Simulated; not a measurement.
Program: an electronic-structure code. Geometries: PBE0-D4/def2-TZVP. ΔE: electronic, gas phase. CCSD(T)/CBS adds triple-zeta CCSD(T) − MP2 to the extrapolated MP2 energy (def2 sets, frozen cores). This one scheme is used for every species. Functionals use def2-TZVPP. HSE06 is defined as in plane-wave codes. Scalar relativity is left out up to krypton. Each species was taken in one conformer, which may not be the lowest.

Consider the cleavage of the Al–Zn bond: `[NH2][Zn][AlH][F]` + H–F → `[F][AlH][F]` + `[NH2][ZnH]`.

`[NH2][Zn][AlH][F]`:

```xyz
7

N    -2.183    0.011    0.019
Zn   -0.362   -0.025   -0.017
Al    2.090   -0.123    0.020
F     2.866    1.126    0.789
H    -2.763   -0.581   -0.554
H    -2.717    0.802    0.341
H     3.070   -1.211   -0.599
```

H–F:

Z-matrix (Å, degrees):
```
F
H 1 0.920
```

`[F][AlH][F]`:

Z-matrix (Å, degrees):
```
Al
F 1 1.639
F 1 1.639 2 118.0
H 1 1.559 2 121.0 3 180.0
```

`[NH2][ZnH]`:

Cartesian coordinates in Å:
```
N 0.598 0.240 0.532
Zn -0.540 -0.372 -0.746
H 0.594 -0.177 1.451
H 0.761 1.231 0.628
H -1.413 -0.922 -1.865
```

**Question.** Is it downhill or uphill in electronic energy at CCSD(T)/CBS, and by how much? (Estimate.)

**Answer.** The calculation gave: Downhill: ΔE = -151.5 kJ/mol.

**Question.** What do these levels give: r2SCAN0, HSE06, MP2/def2-SVP, HF/def2-QZVPP, SCS-MP2/def2-QZVPP, MP2/CBS(def2)? (Estimate.)

**Answer.** The program gave: r2SCAN0 -155.5, HSE06 -140.6, MP2/def2-SVP -168.1, HF/def2-QZVPP -167.1, SCS-MP2/def2-QZVPP -162.9, MP2/CBS(def2) -158.7 kJ/mol.

Largest T1 diagnostic among the species: 0.016.

From BLYP to BHLYP (50 % exact exchange), in def2-TZVPP and without D4, ΔE moves by −6.4 kJ/mol. Leaving LDA and LC-ωPBE aside and taking each functional with its dispersion term where it has one, the values, not all of them listed here, spread over 26.5 kJ/mol, from B97M-V to PBE-D4. LDA lies −3.3 kJ/mol from PBE without D4.

Wall-clock times of runs on species here (2 to 7 atoms): CCSD(T)/def2-SVP single point (2 runs), 0.15 to 0.97 s each; B97M-V/def2-TZVPP single point (4 runs), 0.45 to 13 s each; CCSD(T)/def2-TZVPP single point (2 runs), 0.25 to 8.1 s each; PBE0-D4/def2-TZVP vibrational analysis (4 runs), 1.2 s to 2.5 min each. They ran on 2 threads of Arm Neoverse V1 (where recorded). Some hosts were shared, and the program was a development build.
